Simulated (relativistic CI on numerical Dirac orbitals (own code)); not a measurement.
# Energy levels of Cn XLIII

These numbers are calculated, not measured: Dirac-Coulomb-Breit CI, separate exchange-only KLI orbitals for each configuration, model QED (radiative potential, 1s self-energy scaled to tabulated hydrogen-like ionisation energies up to Z = 110 and extrapolated), unscaled Slater integrals (own radial code, finite nucleus).

Configurations in the expansion (outside the closed core [Kr] 4d10 4f14): 5s2 5p6 5d2, 5s2 5p6 5d 5f, 5s2 5p5 5d3, 5s2 5p6 5d 5g, 5s2 5p6 5d 6s, 5s2 5p5 5d2 5f, 5s 5p6 5d3, 5s2 5p6 5f 6s, 5s2 5p5 5d2 5g, 5s2 5p6 5d 6p, 5s 5p6 5d2 5f, 5s2 5p6 5f 5g, 5s2 5p6 6s 6p, 5s2 5p6 5d 6d, 5s2 5p5 5d2 6s, 5s 5p6 5d2 5g, 5s2 5p6 5g 6p, 5s2 5p6 5d 6f, 5s2 5p5 5d2 6p, 5s2 5p6 5d 7s, 5s2 5p6 5f2, 5s2 5p5 5f3, 5s2 5p6 5g2, 5s2 5p5 5f 5g2, 5s2 5p6 6s2, 5s2 5p5 5f 6s2, 5s2 5p6 5f 6p, 5s2 5p5 5f2 6p, 5p6 5d4, 5p5 5d5, 5p5 5d4 5f, 5s2 5p6 5g 6s, 5s2 5p5 5f 5g 6s, 5s2 5p6 6p2, 5s2 5p5 5f 6p2. Double excitations out of closed p, d and f shells are left out; levels of such configurations are missing from the list, as are those of other unlisted configurations, and high levels can miss mixing partners. These lack a partner that the ground configuration has and come out too high: 5s2 5p5 5d2 5g, 5s 5p6 5d2 5f, 5s2 5p5 5d2 6s, 5s 5p6 5d2 5g, 5s2 5p5 5d2 6p.

The lowest level is 5s2 5p6 5d2 3F_2, with 71 % of that term; Hund's rules for 5s2 5p6 5d2 give 3F with J = 2, in agreement.

```tsv
No.	Configuration	Term	J	E (cm⁻¹)	%	Landé g	jj configuration (%)
1	5s2 5p6 5d2	3F	2	0	71	0.777	5d3/2^2 (99)
2	5s2 5p6 5d2	3P	0	61614	66		5d3/2^2 (99)
3	5s2 5p6 5d2	3F	3	323029	99	1.079	5d3/2 5d5/2 (99)
4	5s2 5p6 5d2	3P	2	349762	50	1.171	5d3/2 5d5/2 (99)
5	5s2 5p6 5d2	3P	1	359582	99	1.497	5d3/2 5d5/2 (99)
6	5s2 5p6 5d2	1G	4	361263	74	1.059	5d3/2 5d5/2 (99)
7	5s2 5p6 5d2	3F	4	667907	74	1.183	5d5/2^2 (99)
8	5s2 5p6 5d2	1D	2	689772	47	1.205	5d5/2^2 (99)
9	5s2 5p6 5d2	1S	0	755489	66		5d5/2^2 (99)
10	5s2 5p5 5d3	3D°	2	1351710	28	1.096	5p3/2^3 5d3/2^3 (98)
11	5s2 5p5 5d3	5D°	1	1370088	26	1.029	5p3/2^3 5d3/2^3 (95)
12	5s2 5p5 5d3	3P°	0	1375323	48		5p3/2^3 5d3/2^3 (99)
13	5s2 5p5 5d3	3F°	3	1387250	25	1.067	5p3/2^3 5d3/2^3 (98)
14	5s2 5p5 5d3	5F°	3	1642087	37	1.280	5p3/2^3 5d3/2^2 5d5/2 (98)
15	5s2 5p5 5d3	5S°	2	1659819	27	1.524	5p3/2^3 5d3/2^2 5d5/2 (98)
16	5s2 5p5 5d3	5G°	4	1662456	30	1.191	5p3/2^3 5d3/2^2 5d5/2 (98)
17	5s2 5p5 5d3	5D°	2	1678983	37	1.094	5p3/2^3 5d3/2^2 5d5/2 (97)
18	5s2 5p5 5d3	5D°	1	1681578	41	1.008	5p3/2^3 5d3/2^2 5d5/2 (99)
19	5s2 5p5 5d3	5D°	0	1689586	40		5p3/2^3 5d3/2^2 5d5/2 (97)
20	5s2 5p5 5d3	3G°	5	1689654	33	1.145	5p3/2^3 5d3/2^2 5d5/2 (98)
21	5s2 5p5 5d3	3G°	3	1692349	44	1.026	5p3/2^3 5d3/2^2 5d5/2 (98)
22	5s2 5p5 5d3	3F°	4	1692641	29	1.088	5p3/2^3 5d3/2^2 5d5/2 (98)
23	5s2 5p5 5d3	3H°	6	1694455	43	1.110	5p3/2^3 5d3/2^2 5d5/2 (99)
24	5s2 5p5 5d3	3G°	4	1716601	33	1.098	5p3/2^3 5d3/2^2 5d5/2 (99)
25	5s2 5p5 5d3	3D°	2	1720215	32	1.204	5p3/2^3 5d3/2^2 5d5/2 (98)
26	5s2 5p5 5d3	3S°	1	1720363	32	1.619	5p3/2^3 5d3/2^2 5d5/2 (98)
27	5s2 5p5 5d3	3G°	3	1726124	26	1.144	5p3/2^3 5d3/2^2 5d5/2 (97)
28	5s2 5p5 5d3	1H°	5	1747269	31	1.072	5p3/2^3 5d3/2^2 5d5/2 (99)
29	5s2 5p5 5d3	3F°	4	1768138	39	1.197	5p3/2^3 5d3/2^2 5d5/2 (97)
30	5s2 5p5 5d3	3P°	2	1779198	33	1.233	5p3/2^3 5d3/2^2 5d5/2 (98)
31	5s2 5p5 5d3	3G°	3	1788228	50	0.871	5p3/2^3 5d3/2^2 5d5/2 (79)
32	5s2 5p5 5d3	3D°	3	1814234	43	1.216	5p3/2^3 5d3/2^2 5d5/2 (96)
33	5s2 5p5 5d3	3F°	2	1823713	42	0.837	5p3/2^3 5d3/2^2 5d5/2 (81)
34	5s2 5p5 5d3	3D°	1	1859601	38	0.789	5p3/2^3 5d3/2^2 5d5/2 (96)
35	5s2 5p5 5d3	3D°	1	1876753	38	0.885	5p3/2^3 5d3/2^2 5d5/2 (76)
36	5s2 5p5 5d3	5F°	4	1970223	28	1.263	5p3/2^3 5d3/2 5d5/2^2 (98)
37	5s2 5p5 5d3	3D°	2	1985698	29	1.284	5p3/2^3 5d3/2 5d5/2^2 (97)
38	5s2 5p5 5d3	5G°	5	1989310	44	1.220	5p3/2^3 5d3/2 5d5/2^2 (97)
39	5s2 5p5 5d3	5G°	6	2005100	49	1.184	5p3/2^3 5d3/2 5d5/2^2 (99)
40	5s2 5p6 5d 5f	3H°	4	2013472	75	0.852	5d3/2 5f5/2 (94)
41	5s2 5p5 5d3	5D°	3	2014329	21	1.186	5p3/2^3 5d3/2 5d5/2^2 (90)
42	5s2 5p5 5d3	3D°	2	2015303	33	1.277	5p3/2^3 5d3/2 5d5/2^2 (92)
43	5s2 5p5 5d3	3G°	4	2019400	37	1.139	5p3/2^3 5d3/2 5d5/2^2 (87)
44	5s2 5p5 5d3	3P°	1	2020514	62	1.484	5p3/2^3 5d3/2 5d5/2^2 (98)
45	5s2 5p5 5d3	3I°	7	2026963	100	1.138	5p3/2^3 5d3/2 5d5/2^2 (100)
46	5s2 5p5 5d3	3G°	5	2027873	38	1.153	5p3/2^3 5d3/2 5d5/2^2 (96)
47	5s2 5p5 5d3	3F°	4	2029102	44	1.178	5p3/2^3 5d3/2 5d5/2^2 (87)
48	5s2 5p5 5d3	3D°	3	2032476	50	1.219	5p3/2^3 5d3/2 5d5/2^2 (93)
49	5s2 5p5 5d3	3G°	5	2045231	54	1.131	5p3/2^3 5d3/2 5d5/2^2 (88)
50	5s2 5p5 5d3	3F°	3	2051711	34	1.261	5p3/2^3 5d3/2 5d5/2^2 (97)
51	5s2 5p5 5d3	1G°	4	2057601	38	1.157	5p3/2^3 5d3/2 5d5/2^2 (98)
52	5s2 5p5 5d3	3H°	6	2065050	69	1.112	5p3/2^3 5d3/2 5d5/2^2 (100)
53	5s2 5p5 5d3	3D°	1	2065370	56	0.811	5p3/2^3 5d3/2 5d5/2^2 (99)
54	5s2 5p5 5d3	3P°	0	2069423	78		5p3/2^3 5d3/2 5d5/2^2 (98)
55	5s2 5p5 5d3	3F°	2	2080884	39	0.968	5p3/2^3 5d3/2 5d5/2^2 (93)
56	5s2 5p5 5d3	5P°	3	2091119	20	1.191	5p3/2^3 5d3/2 5d5/2^2 (82)
57	5s2 5p6 5d 5f	3F°	2	2097258	43	0.869	5d3/2 5f5/2 (70)
58	5s2 5p5 5d3	3P°	2	2108699	23	1.306	5p3/2^3 5d3/2 5d5/2^2 (70)
59	5s2 5p5 5d3	3F°	4	2109197	47	1.147	5p3/2^3 5d3/2 5d5/2^2 (92)
60	5s2 5p5 5d3	3G°	5	2119627	39	1.088	5p3/2^3 5d3/2 5d5/2^2 (82)
61	5s2 5p5 5d3	3P°	1	2135181	38	1.114	5p3/2^3 5d3/2 5d5/2^2 (97)
62	5s2 5p5 5d3	3F°	3	2148105	37	1.079	5p3/2^3 5d3/2 5d5/2^2 (91)
63	5s2 5p5 5d3	3D°	2	2158731	40	1.044	5p3/2^3 5d3/2 5d5/2^2 (84)
64	5s2 5p5 5d3	3F°	3	2163791	33	1.042	5p3/2^3 5d3/2 5d5/2^2 (74)
65	5s2 5p5 5d3	3D°	2	2164960	43	1.067	5p3/2^3 5d3/2 5d5/2^2 (95)
66	5s2 5p6 5d 5f	1G°	4	2171654	23	1.020	5p3/2^3 5d3/2 5d5/2^2 (40)
67	5s2 5p5 5d3	3P°	1	2177941	40	1.063	5p3/2^3 5d3/2 5d5/2^2 (74)
68	5s2 5p5 5d3	3P°	0	2183011	71		5p3/2^3 5d3/2 5d5/2^2 (82)
69	5s2 5p5 5d3	3D°	1	2202157	17	1.199	5p3/2^3 5d3/2 5d5/2^2 (41)
70	5s2 5p6 5d 5f	3G°	3	2206580	45	0.870	5d3/2 5f5/2 (62)
```

Energies count from the lowest computed level; ° marks odd parity. Filled j subshells are mostly left out of the jj labels.

The mean weight of the leading LS term, summed over parents, in these 70 levels is 44 %, and that of the leading jj configuration (from the same eigenvectors) 92 %, so jj coupling describes them better and the LS labels are nominal.

At this charge energies of transitions that change n are usually good to better than 1 %, and those within a shell (Δn = 0) to a few per cent.

LS names give the leading component of a level, which can be under half, so a name can repeat, a term be missing and a line seem to break the LS rules.

Timing: the calculation behind this needed 9.7 s on one thread of Arm Neoverse V2. The host was shared, so the time is rough.
